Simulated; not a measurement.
`C[S][Zn][Br]` + NH₃ → `[NH2][Zn][Br]` + CH₃SH at 400 K and 1 bar (ligand exchange at a Zn–S bond).

Isolated molecules relaxed with PBE0-D4/def2-TZVP; ΔE leaves out vibrations. CBS: MP2 limit from def2 TZ/QZ plus the TZ coupled-cluster correction, frozen cores. This one scheme is used for every species. For Br outer-core shells are correlated without core-valence functions, which leaves a few kJ/mol of doubt a bond. Scalar relativity is left out up to krypton. Each species was taken in one conformer, which may not be the lowest.

```
        species  CCSD(T)/CBS energy (Eh)  H − E (kJ/mol)  S (J/(mol·K))
 `C[S][Zn][Br]`              -4789.42259           133.9          387.8
            NH₃                -56.50880           104.2          203.1
`[NH2][Zn][Br]`              -4407.67573            90.3          329.2
          CH₃SH               -438.22835           138.7          269.4
```

H − E and S are ideal-gas, rigid-rotor, harmonic terms from PBE0-D4/def2-TZVP, for one conformer and one mirror image of each species. 1 Eh = 2625.50 kJ/mol, R = 8.31446 J/(mol·K).

**Question.** By hand: ΔE, ΔH, ΔS and ΔG.

**Answer.** ΔE = (-4407.67573) + (-438.22835) − (-4789.42259) − (-56.50880) = 0.02731 Eh = 71.7 kJ/mol. Δ(H − E) = 90.3 + 138.7 − 133.9 − 104.2 = -9.1, so ΔH = 62.6 kJ/mol. ΔS = 329.2 + 269.4 − 387.8 − 203.1 = 7.7 J/(mol·K). ΔG = 62.6 − 400 × (7.7)/1000 = 59.5 kJ/mol.

**Question.** By hand: the equilibrium constant, and the temperature at which ΔG would vanish if ΔH and ΔS stayed fixed.

**Answer.** log₁₀ K = −ΔG/(RT ln 10) = -7.8. ΔG = 0 at ΔH/ΔS = 8130 K, far beyond where these terms or the molecules hold.

The number of gas molecules stays the same, so ΔS is small and ΔH decides. A doubt of 5 kJ/mol in ΔE shifts log₁₀ K by 0.7 here. Other conformers and mirror images would add mixing entropy, several J/(mol·K) or more a flexible species. These are equilibria of isolated gas molecules and say nothing of rates. Largest T1 diagnostic: 0.012 (customary marks: 0.02 for closed shells, 0.045 for open ones).

Wall times of runs on species here (4 to 7 atoms): PBE0-D4/def2-TZVP relaxation (4 runs), 2.4 to 27 s each; PBE0-D4/def2-TZVP vibrational analysis (4 runs), 7.5 to 88 s each. They ran on 2 to 4 threads of various AMD EPYC and Intel Xeon processors (where recorded). Some hosts were shared, and the program was a development build.
